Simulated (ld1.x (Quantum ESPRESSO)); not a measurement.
# Which change was made? (At, TM)

- Element: astatine
- Generator: ld1.x (Quantum ESPRESSO) 7.5
- Type: norm-conserving Troullier–Martins (Kleinman–Bylander form)
- Functional: LDA (PZ)
- Relativity: non-relativistic
- Frozen core: [Xe] 4f14 5d10
- Valence charge: 7
- Reference configuration: 6s2 6p4 (charge +1)
- Partial waves: 6p (bound): rc 2.35 bohr; 6d channel at 0.35 Ry: rc 1.85 bohr; 6s (bound): rc 1.95 bohr
- Local potential: the s channel
- Core correction: none

Cutoffs, loose and tight: the cutoffs (Ry, on a coarse ladder) from which the occupation-weighted sum of valence levels, in a spherical-Bessel basis at the reference potential, stays within 10 and 1 mRy of its value at 400 Ry. They do not see the model core or the augmentation charge, which bear on the density cutoff. Test errors are all-electron minus pseudo excitation energies from the reference, over the configurations 6s2 6p5; 6s2 6p3; 6s2 6p2; 6s1 6p6; 6s2 6p1; 6s2 6p4.5; 6s2 6p5.3 (two spin-polarised tests are not counted in the largest error); variants that change the core or the reference have their own tests. The largest error is taken over the tests solved by every variant that gives reliable tests at all, those not shown here included: 6s1 6p6; 6s2 6p3; 6s2 6p4.5; 6s2 6p5; 6s2 6p5.3.

The base gives: outcome: generated; cutoff, loose: 25 Ry; cutoff, tight: 45 Ry; bound ghosts: d; largest test error (meV): +10.

Question: After one change the result is: outcome: generated; cutoff, loose: 55 Ry; cutoff, tight: 140 Ry; bound ghosts: d; largest test error (meV): +14. Which change was it?
A. wave 6s (bound): rc 1.95 bohr becomes 6s (bound): rc 2.68 bohr
B. wave 6s (bound): rc 1.95 bohr becomes 6s (bound): rc 2.94 bohr
C. wave 6s (bound): rc 1.95 bohr becomes 6s (bound): rc 1.28 bohr
D. wave 6s (bound): rc 1.95 bohr becomes 6s (bound): rc 1.56 bohr

Answer: D. The others give: wave 6s (bound): rc 1.95 bohr becomes 6s (bound): rc 2.68 bohr → outcome: generated; cutoff, loose: 18 Ry; cutoff, tight: 35 Ry; bound ghosts: d; largest test error (meV): +16 | wave 6s (bound): rc 1.95 bohr becomes 6s (bound): rc 1.28 bohr → outcome: generated; bound ghosts: p, d, s (extra level of the local part); largest test error (meV): -172 | wave 6s (bound): rc 1.95 bohr becomes 6s (bound): rc 2.94 bohr → outcome: generated; cutoff, loose: 15 Ry; cutoff, tight: 30 Ry; bound ghosts: d; largest test error (meV): +22.

Timing: 5 timed runs behind this took 1.2 to 2.1 s of wall time each (median 1.3 s), on one thread (processor not recorded).
